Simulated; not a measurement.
Cm67+, 29 electrons, occupied as [Ar] 3d10 4s1. Calculated with a radial shooting solver on a logarithmic mesh with Libxc functionals: Dirac Kohn-Sham, LB94 model potential, spin-unpolarised, spherical densities, finite nucleus; Fermi nuclear charge, rms radius 5.8153 fm.

Spin-orbit splittings of the eigenvalues, e(l+1/2) - e(l-1/2), with zeta = 2 splitting/(2l+1) and mean radii in bohr:

shell,occ.,splitting (eV),zeta (eV),<r> j=l-1/2,<r> j=l+1/2
2p,6,4802,3201,0.04232,0.05305
3p,6,1166,777.1,0.1264,0.1444
3d,10,236.0,94.40,0.1237,0.1290

Run time: the run behind this took 0.1 s on one thread (processor not recorded).
